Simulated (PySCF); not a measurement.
Molecule: Carbonyl selenide (O=C=[Se], COSe).

Geometry (Å), atoms numbered from 1 in this order:
```xyz
3

O    -1.157    0.738    0.002
C    -0.158    0.162   -0.013
Se    1.321   -0.692   -0.035
```

Geometry PBE0-D3(BJ)/def2-SVP throughout; GIAO in PySCF 2.14, gas phase, one conformer, non-relativistic; equivalent atoms averaged; functional PBE0.

Task: How do the shifts δ (against H2O, TMS, Me2Se at the same level) depend on the basis set? (ppm; last column core-seconds on shared hosts with different chips, so compare them loosely)

Result: 
```csv
basis set,functions,O1,C2,Se3,core-s
STO-3G,28,217.6,127.8,-147.5,1.1
pcSseg-0,43,338.8,189.0,-471.1,2.1
6-31G,45,288.6,166.8,-415.4,2.3
cc-pVDZ,55,289.1,165.5,-461.3,3
6-31G*,60,267.0,158.3,-468.3,2.8
def2-SVP,60,281.2,163.5,-505.6,2.6
pcSseg-1,75,310.7,174.3,-508.0,3.3
aug-cc-pVDZ,82,276.4,169.2,-528.3,4.4
cc-pVTZ,103,303.0,172.7,-494.5,5.6
def2-TZVP,110,299.9,174.0,-503.8,5.1
pcSseg-2,135,301.1,179.2,-533.6,5.3
pcSseg-3,235,300.1,179.7,-538.4,18
```

Task: Which nucleus moves most, in ppm?

Result: Se3 (selenium bonded to C): from -538.4 ppm with pcSseg-3 to -147.5 ppm with STO-3G. The smallest spread is 61.2 ppm, at C2.

Task: Taking the largest basis, pcSseg-3 (235 functions), as the yardstick, rank the others by their worst heavy-atom deviation.

Result: pcSseg-2 4.8 ppm (135 functions), aug-cc-pVDZ 23.8 ppm (82 functions), pcSseg-1 30.4 ppm (75 functions), def2-SVP 32.9 ppm (60 functions), def2-TZVP 34.6 ppm (110 functions), cc-pVTZ 43.9 ppm (103 functions), pcSseg-0 67.3 ppm (43 functions), 6-31G* 70.1 ppm (60 functions), cc-pVDZ 77.2 ppm (55 functions), 6-31G 123.0 ppm (45 functions), STO-3G 390.9 ppm (28 functions).

Relativistic effects, spin–orbit coupling among them, are left out; they matter for Se and for the light atoms bonded to it.

A small basis that lands close on one nucleus may do so by chance; judge by the trend and by all nuclei.

Hardware used for the timed runs behind this: one thread of various Arm Neoverse and Intel Xeon processors (where recorded). Some machines were shared with other jobs.
